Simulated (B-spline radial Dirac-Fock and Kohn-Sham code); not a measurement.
These are calculated numbers from a radial atomic solver; the model is relativistic Hartree-Fock (Dirac-Fock) wave functions, averaged over the configuration.

**Question.** This computed X-ray form factor belongs to an atom or ion in its tabulated ground configuration. Which?

```
sin θ/λ (Å⁻¹)      f₀
         0.05  70.861
         0.15  69.765
          0.3  66.304
         0.35  64.758
          0.4  63.063
         0.45  61.250
          0.9  44.019
          1.4  30.460
            2  20.896
```

**Answer.** No³¹⁺, with 71 electrons in [Xe] 4f14 5d3. f₀ tends to the number of electrons as s goes to zero, which the first rows give only roughly, and the rate of fall reflects the nuclear charge, 102.

**Question.** This computed X-ray form factor belongs to an atom or ion in its tabulated ground configuration. Which?

```
sin θ/λ (Å⁻¹)      f₀
          0.1  61.454
         0.15  60.783
          0.3  57.372
          0.5  50.520
          0.7  42.700
          1.4  22.567
          1.8  17.476
            5   5.537
            6   4.640
```

**Answer.** At²³⁺, with 62 electrons in [Kr] 4d10 4f14 5s2. f₀ tends to the number of electrons as s goes to zero, which the first rows give only roughly, and the rate of fall reflects the nuclear charge, 85.

**Question.** This computed X-ray form factor belongs to an atom or ion in its tabulated ground configuration. Which?

| sin θ/λ (Å⁻¹) | f₀ |
| --- | --- |
| 0.14 | 10.525 |
| 0.17 | 10.321 |
| 0.2 | 10.093 |
| 0.24 | 9.762 |
| 0.87 | 4.711 |
| 1.25 | 2.824 |
| 1.81 | 1.666 |
| 2.17 | 1.391 |
| 2.6 | 1.205 |

**Answer.** Cl⁶⁺, with 11 electrons in [Ne] 3s1. f₀ tends to the number of electrons as s goes to zero, which the first rows give only roughly, and the rate of fall reflects the nuclear charge, 17.

**Question.** This computed X-ray form factor belongs to an atom or ion in its tabulated ground configuration. Which?

```tsv
sin θ/λ (Å⁻¹)	f₀
0.07	14.987
0.09	14.979
0.16	14.933
0.44	14.503
0.54	14.263
0.8	13.467
1.79	9.601
2.19	8.280
3.27	5.991
```

**Answer.** Eu⁴⁸⁺, with 15 electrons in [Ne] 3s2 3p3. f₀ tends to the number of electrons as s goes to zero, which the first rows give only roughly, and the rate of fall reflects the nuclear charge, 63.

**Question.** This computed X-ray form factor belongs to an atom or ion in its tabulated ground configuration. Which?

| sin θ/λ (Å⁻¹) | f₀ |
| --- | --- |
| 0.15 | 36.489 |
| 0.25 | 35.614 |
| 0.5 | 31.999 |
| 0.6 | 30.205 |
| 0.9 | 24.707 |
| 1 | 23.037 |
| 1.2 | 20.115 |
| 2.5 | 9.737 |
| 4 | 5.271 |

**Answer.** Tm³²⁺, with 37 electrons in [Kr] 4d1. f₀ tends to the number of electrons as s goes to zero, which the first rows give only roughly, and the rate of fall reflects the nuclear charge, 69.
